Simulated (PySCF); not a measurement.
Assignment exercise: C₃H₂F₆O

Atoms are numbered as in `[OH:1][CH:2]([C:3]([F:4])([F:5])[F:6])[C:7]([F:8])([F:9])[F:10]` (H(Xn): hydrogen on atom n).

PySCF 2.14 calculation with σ from GIAO-KT2/pcSseg-1, PBE0-D3(BJ)/def2-SVP structure and J couplings at B3LYP/pcJ-1 (spin–dipole term only in couplings to heteroatoms); one averaged value for each set of equivalent atoms, gas phase, relativity neglected, single conformer.

Shifts are taken against calculated references (same method and geometry level): TMS for $^{13}$C (σref 183.22) and $^{1}$H (σref 31.18).

Q: Assign these signals to the numbered atoms. $^{13}$C{$^{1}$H} NMR (computed): δ 127.2 (C, q, J = 349.2 Hz), 73.7 (CH, sept, J = 34.6 Hz).

A: 
```tsv
δ (ppm)	atoms	environment	reason
127.2	C3/C7	CF3 carbon	3 electronegative neighbours deshield it
73.7	C2	sp3 CH bonded to O	pulled downfield by the heteroatom
```

Q: Assign these signals to the numbered atoms. $^{1}$H NMR (300 MHz, computed): δ 3.99 (sept, J = 6.1 Hz, 1H), 1.15 (br s, 1H).

A: 
3.99 → H(C2), hydrogen on an sp3 CH bonded to O: its carbon carries O, which withdraws density
1.15 → H(O1), hydrogen on an alcohol oxygen: exchangeable, gas-phase position

OH/NH shifts are gas-phase values; hydrogen bonding in solution moves them, usually downfield. Common functionals overestimate the size of one-bond C–F couplings by tens of Hz; these are unscaled. Splittings below 1 Hz are ignored in the labels, and close J values are merged. Shifts are as computed. Against solution values, carbons near 30 ppm lie about +2 ppm off and those near 130 ppm about -5 ppm. Of 1211 compounds with measured shifts, 218 miss one by over three times the rms of a fit or turn the order of signals round; such compounds aren't used in these exercises. Couplings to exchangeable protons are dropped.

Wall times with 12 atoms in the input: KT2/pcSseg-1 NMR shielding, 31 s; B3LYP/pcJ-1 indirect spin-spin coupling, 1.7 min. They ran on one thread (processor not recorded). The times give a sense of scale, and aren't a controlled comparison.
